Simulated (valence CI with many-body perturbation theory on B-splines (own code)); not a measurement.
Pa X: E2, M1 decay

Method: relativistic CI+MBPT: four valence electrons over a frozen Dirac-Fock core [Xe] 4f14 5d10, radial functions for each j: 8 s, 8 p, 9 d, 9 f, 6 g, 3 h, 2 i, with the one-electron correlation potential Σ1, the two-electron term Σ2, the three-electron term Σ3, Breit, model QED; selected CI, second order for the rest, scaled by the run's own slope (own B-spline code, finite nucleus).

No measured spectrum was set against this ion. As an estimate, levels hold to about 250 cm⁻¹ or 0.2 % of their energy and the worst to 1 %, as in measured heavy ions of charge 2 to 7; those with d or f electrons hold less well. Core correlation moves these levels by up to 18000 cm⁻¹, and in measured spectra 5 to 20 % of such shifts remained as error; rates that hang on mixing are uncertain with them.

Lines 51 to 100 of 116 in falling wavelength, among levels below 427840 cm⁻¹, chosen from the decays that carry over 1 % of a level's rate. Wavelengths and rates use the calculated energies, so an error of 500 cm⁻¹ moves a line at 1037 Å by 0.52 % and its rate by three times that or more. Electric multipoles are in the length gauge, E1 and E2 with the static RPA response of the core. Weak lines are less certain than strong ones. Lines between different terms over intervals too small for the method are left out, as are lines whose strength nearly cancels.

Levels are named by their leading jj configuration (3d3/2^4 stands for four electrons in 3d with j = 3/2), which in mixed levels can hold well under half, so a name can repeat and another be missing.

```
λ vac (Å)                   Upper                   Lower  Type   A (s⁻¹)  Branch %
     1037  (5f7/2 6s^2 6p3/2) J=4  (5f7/2 6s^2 6p1/2) J=4    M1  2.30e+03      18.2
     1037  (5f7/2 6s^2 6p3/2) J=4  (5f7/2 6s^2 6p1/2) J=4    E2  2.90e+02       2.3
     1033  (5f5/2 6s^2 6p3/2) J=1  (5f5/2 6s^2 6p1/2) J=2    M1  6.55e+03      32.7
     1018  (5f5/2 6s^2 6p3/2) J=4  (5f5/2 6s^2 6p1/2) J=3    M1  4.28e+03      35.5
     1018  (5f5/2 6s^2 6p3/2) J=4  (5f5/2 6s^2 6p1/2) J=3    E2  2.66e+02       2.2
     1012      (5f7/2^2 6s^2) J=4  (5f5/2 6s^2 6p3/2) J=3    E2  6.26e+01       1.7
     1010  (5f7/2 6s^2 6p3/2) J=4  (5f7/2 6s^2 6p1/2) J=3    M1  1.78e+03      14.1
     1010  (5f7/2 6s^2 6p3/2) J=4  (5f7/2 6s^2 6p1/2) J=3    E2  3.69e+02       2.9
    995.1  (5f5/2 6s^2 6p3/2) J=2  (5f5/2 6s^2 6p1/2) J=3    M1  1.73e+03       9.2
    995.1  (5f5/2 6s^2 6p3/2) J=2  (5f5/2 6s^2 6p1/2) J=3    E2  1.18e+03       6.3
    985.9      (6s^2 6p3/2^2) J=2  (6s^2 6p1/2 6p3/2) J=1    M1  7.30e+03      40.8
    985.9      (6s^2 6p3/2^2) J=2  (6s^2 6p1/2 6p3/2) J=1    E2  1.03e+03       5.7
    959.6  (5f7/2 6s^2 6p3/2) J=3  (5f5/2 6s^2 6p1/2) J=3    M1  2.29e+02       1.8
    955.2  (5f7/2 6s^2 6p3/2) J=2  (5f7/2 6s^2 6p1/2) J=4    E2  1.48e+03      12.4
    953.3  (5f5/2 6s^2 6p3/2) J=1  (5f5/2 6s^2 6p1/2) J=3    E2  1.71e+03       8.5
    932.3  (5f7/2 6s^2 6p3/2) J=2  (5f7/2 6s^2 6p1/2) J=3    M1  7.93e+03      66.3
    932.3  (5f7/2 6s^2 6p3/2) J=2  (5f7/2 6s^2 6p1/2) J=3    E2  3.25e+02       2.7
    907.5  (5f7/2 6s^2 6p3/2) J=4  (5f5/2 6s^2 6p1/2) J=3    M1  3.50e+03      27.8
    907.5  (5f7/2 6s^2 6p3/2) J=4  (5f5/2 6s^2 6p1/2) J=3    E2  4.50e+02       3.6
    900.8      (6s^2 6p3/2^2) J=0  (6s^2 6p1/2 6p3/2) J=2    E2  4.12e+03      15.3
    848.3      (6s^2 6p3/2^2) J=0  (6s^2 6p1/2 6p3/2) J=1    M1  2.28e+04      84.7
    680.4      (5f5/2^2 6s^2) J=4      (6s^2 6p3/2^2) J=2    E2  4.41e+02       2.2
    623.8      (5f5/2^2 6s^2) J=4  (5f7/2 6s^2 6p1/2) J=4    E2  2.06e+02       1.0
    623.1  (5f5/2 6s^2 6p3/2) J=3  (6s^2 6p1/2 6p3/2) J=2    E2  4.91e+03      31.1
    614.0      (5f5/2^2 6s^2) J=4  (5f7/2 6s^2 6p1/2) J=3    E2  3.79e+02       1.9
    603.3  (5f5/2 6s^2 6p3/2) J=4  (6s^2 6p1/2 6p3/2) J=2    E2  3.80e+03      31.5
    602.9  (5f5/2 5f7/2 6s^2) J=5  (5f7/2 6s^2 6p1/2) J=4    E2  6.71e+03      66.1
    602.6      (5f5/2^2 6s^2) J=4  (5f5/2 6s^2 6p1/2) J=2    E2  5.51e+03      28.1
    597.6  (5f5/2 6s^2 6p3/2) J=3  (6s^2 6p1/2 6p3/2) J=1    E2  3.11e+03      19.7
    595.2  (5f5/2 6s^2 6p3/2) J=2  (6s^2 6p1/2 6p3/2) J=2    E2  3.19e+03      16.9
    595.2  (5f5/2 6s^2 6p3/2) J=2  (6s^2 6p1/2 6p3/2) J=2    M1  2.15e+02       1.1
    593.7  (5f5/2 5f7/2 6s^2) J=5  (5f7/2 6s^2 6p1/2) J=3    E2  2.97e+03      29.2
    593.2  (5f5/2 6s^2 6p1/2) J=2      (6s^2 6p1/2^2) J=0    E2  1.20e+04      90.6
    592.2      (5f5/2^2 6s^2) J=2  (5f7/2 6s^2 6p1/2) J=3    E2  1.75e+03       1.9
    586.9  (5f5/2 5f7/2 6s^2) J=3  (5f7/2 6s^2 6p1/2) J=4    E2  3.16e+03       6.3
    584.7  (5f5/2 5f7/2 6s^2) J=4  (5f7/2 6s^2 6p1/2) J=4    E2  4.50e+03      30.6
    584.5      (5f7/2^2 6s^2) J=6  (5f7/2 6s^2 6p1/2) J=4    E2  2.70e+03      79.3
    582.4  (5f7/2 6s^2 6p3/2) J=3  (6s^2 6p1/2 6p3/2) J=2    E2  4.70e+02       3.7
    581.6      (5f5/2^2 6s^2) J=2  (5f5/2 6s^2 6p1/2) J=2    E2  1.25e+04      13.4
    580.0  (5f5/2 6s^2 6p3/2) J=1  (6s^2 6p1/2 6p3/2) J=2    E2  1.10e+03       5.5
    580.0  (5f5/2 6s^2 6p3/2) J=1  (6s^2 6p1/2 6p3/2) J=2    M1  2.36e+02       1.2
    578.2  (5f5/2 5f7/2 6s^2) J=3  (5f7/2 6s^2 6p1/2) J=3    E2  7.96e+03      15.9
    576.1  (5f5/2 5f7/2 6s^2) J=4  (5f7/2 6s^2 6p1/2) J=3    E2  5.22e+03      35.5
    574.7      (5f5/2^2 6s^2) J=4  (5f5/2 6s^2 6p1/2) J=3    E2  1.29e+04      65.8
    571.9  (5f5/2 6s^2 6p3/2) J=2  (6s^2 6p1/2 6p3/2) J=1    E2  6.16e+03      32.7
    566.0  (5f5/2 5f7/2 6s^2) J=4  (5f5/2 6s^2 6p1/2) J=2    E2  3.93e+02       2.7
    562.7  (5f7/2 6s^2 6p3/2) J=4  (6s^2 6p1/2 6p3/2) J=2    E2  3.34e+03      26.5
    561.6      (5f7/2^2 6s^2) J=4  (5f7/2 6s^2 6p1/2) J=4    E2  1.48e+02       4.1
    557.8  (5f5/2 6s^2 6p3/2) J=1  (6s^2 6p1/2 6p3/2) J=1    E2  9.90e+03      49.4
    555.5      (5f5/2^2 6s^2) J=2  (5f5/2 6s^2 6p1/2) J=3    E2  4.58e+03       4.9
```

Timing: the run behind this took 7.7 min of wall time on one thread of Intel Xeon at 2.3 GHz. The host was shared with other jobs, which can slow a run.
